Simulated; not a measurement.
The numbers below are computed, except where a source is named.
Np XI, 83 electrons, occupied as [Hg] 5f1 6p2. Level of theory: scalar-relativistic Kohn-Sham, BLYP, spin-polarised, spherical densities, point nucleus; open shells are filled with parallel spins first (spin-orbit coupling, left out, can overturn this in heavy ions) (a radial shooting solver on a logarithmic mesh with Libxc functionals). Some entries of the table are withheld. Estimate them.

| orbital | occ. | eigenvalue (hartree) | r(max) (bohr) |
|---|---|---|---|
| 1s up | 1 | -4387.440 | 0.007952 |
| 1s down | 1 | -4387.435 | 0.007952 |
| 2s up | 1 | -828.1900 | 0.04745 |
| 2s down | 1 | -828.1875 | 0.04745 |
| 2p up | 3 | -685.8218 | 0.04071 |
| 2p down | 3 | -685.8180 | 0.04071 |
| 3s up | 1 | -213.9485 | 0.1344 |
| 3s down | 1 | -213.9402 | 0.1344 |
| 3p up | 3 | -174.5613 | 0.1376 |
| 3p down | 3 | -174.5525 | 0.1376 |
| 3d up | 5 | -141.1011 | 0.1125 |
| 3d down | 5 | -141.0937 | 0.1125 |
| 4s up | 1 | -58.91437 | 0.2991 |
| 4s down | 1 | -58.90604 | 0.2991 |
| 4p up | 3 | -46.05676 | 0.3204 |
| 4p down | 3 | -46.04878 | 0.3204 |
| 4d up | 5 | -33.36262 | 0.3233 |
| 4d down | 5 | -33.35389 | 0.3233 |
| 4f up | 7 | -19.98571 | 0.2801 |
| 4f down | 7 | -19.97491 | 0.2801 |
| 5s up | 1 | -17.30118 | 0.6190 |
| 5s down | 1 | -17.27123 | 0.6188 |
| 5p up | 3 | -13.26805 | 0.6876 |
| 5p down | 3 | -13.23233 | 0.6874 |
| 5d up | 5 | -9.05451 | 0.7720 |
| 5d down | 5 | -9.00745 | 0.7711 |
| 6s up | 1 | -6.59818 | 1.256 |
| 6s down | 1 | -6.49619 | 1.252 |
| 6p up | 2 | (1) | 1.435 |
| 6p down | 0 | (2) | 1.433 |
| 5f up | 1 | -5.07610 | (3) |
| 5f down | 0 | -5.00237 | (4) |
| 6d up | 0 | (5) | 1.712 |
| 6d down | 0 | (6) | 1.725 |
| 7s up | 0 | -3.46473 | 2.319 |
| 7s down | 0 | -3.43656 | 2.341 |

Answer. 
(1) 6p up eigenvalue (hartree): -5.36890
(2) 6p down eigenvalue (hartree): -5.26467
(3) 5f up r(max) (bohr): 0.9462
(4) 5f down r(max) (bohr): 0.9394
(5) 6d up eigenvalue (hartree): -4.02023
(6) 6d down eigenvalue (hartree): -3.93758

The calculation behind this took 0.47 s of wall time on one thread (processor not recorded).
